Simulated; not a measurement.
Species: Fe2+. Configuration: [Ar] 3d6.

Calculated with a radial shooting solver on a logarithmic mesh with Libxc functionals: Dirac Kohn-Sham, BLYP, spin-unpolarised, spherical densities, finite nucleus; open shells are shared between the two j in proportion to 2j + 1; Fermi nuclear charge, rms radius 3.7377 fm.

Energy parts (hartree):
| part | energy |
|---|---|
| total | -1271.87271 |
| kinetic | 1289.62310 |
| electron-nucleus | -3027.41360 |
| Hartree | 521.42875 |
| exchange-correlation | -55.51095 |

Orbitals (lengths in bohr, moments of r in powers of bohr; r(max) is where P^2 peaks):
orbital,occ.,eigenvalue (hartree),<r^4>,r(max),small-component weight
1s1/2,2,-257.9241,0.00005430,0.03826,8.75e-03
2s1/2,2,-30.79197,0.01236,0.2225,1.60e-03
2p1/2,2,-26.65284,0.009182,0.1780,1.59e-03
2p3/2,4,-26.19354,0.009590,0.1805,1.57e-03
3s1/2,2,-4.12642,0.9396,0.7007,3.49e-04
3p1/2,2,-2.91973,1.289,0.7082,3.09e-04
3p3/2,4,-2.86292,1.347,0.7155,3.03e-04
3d3/2,2.4,-0.94934,5.832,0.7080,1.95e-04
3d5/2,3.6,-0.94354,5.943,0.7106,1.94e-04

The highest occupied level is 3d5/2 at -25.675 eV. Summed over all electrons, <r^2> = 16.50 bohr^2, which gives a Langevin (diamagnetic) susceptibility term of -13.1 x 10^-6 cm^3/mol.

Run on one thread of a shared host, so times are rough (Arm Neoverse N1): 0.13 s of CPU time, 0.13 s wall, 18 iterations on 2189 mesh points.
